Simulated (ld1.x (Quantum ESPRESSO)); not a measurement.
Reading a pseudo-wave (Pu (Z = 94))

Columns: radius, all-electron u(r) and pseudo u(r) of the 6p shell (level -22.41 eV) of plutonium in the configuration [Xe] 4f14 5d10 5f6 6s2 6p6 6d0 7s2 7p0; PBEsol, scalar-relativistic, ultrasoft scheme, ld1.x (Quantum ESPRESSO) 7.5.

| r (bohr) | all-electron | pseudo |
| --- | --- | --- |
| 0.148 | -0.0896 | 0.0225 |
| 0.295 | 0.2744 | 0.0871 |
| 0.443 | -0.2416 | 0.1876 |
| 0.590 | -0.4656 | 0.3121 |
| 0.738 | -0.2714 | 0.4493 |
| 0.885 | 0.0842 | 0.5837 |
| 1.033 | 0.4222 | 0.7043 |
| 1.180 | 0.6670 | 0.7990 |
| 1.328 | 0.8142 | 0.8621 |
| 1.475 | 0.8782 | 0.8898 |
| 1.623 | 0.8824 | 0.8836 |
| 1.770 | 0.8468 | 0.8481 |
| 1.918 | 0.7870 | 0.7901 |
| 2.065 | 0.7154 | 0.7186 |
| 2.213 | 0.6390 | 0.6408 |
| 2.360 | 0.5639 | 0.5644 |
| 2.508 | 0.4924 | 0.4924 |
| 2.655 | 0.4270 | 0.4270 |
| 2.802 | 0.3681 | 0.3681 |
| 2.950 | 0.3155 | 0.3155 |
| 3.098 | 0.2694 | 0.2694 |
| 3.245 | 0.2295 | 0.2295 |
| 3.393 | 0.1949 | 0.1949 |
| 3.540 | 0.1653 | 0.1653 |
| 3.688 | 0.1397 | 0.1397 |
| 3.835 | 0.1181 | 0.1181 |

(1) How many radial nodes do the two functions have?

(2) At about which radius was the pseudo-wave matched?

(3) Is the pseudo-wave norm-conserving?

## Answers

(1) The all-electron 6p function has n − l − 1 = 4 (the table is too coarse to show those close to the nucleus); the pseudo-wave has 0, since the states of the same l below it are removed with the core.

(2) 2.55 bohr, where the columns begin to agree (steps of 0.15 bohr).

(3) No, it belongs to an ultrasoft set: the norm inside the radius is not constrained, and the difference is carried by the augmentation charge.

The calculation behind this took 3.6 s of wall time on one thread (processor not recorded).
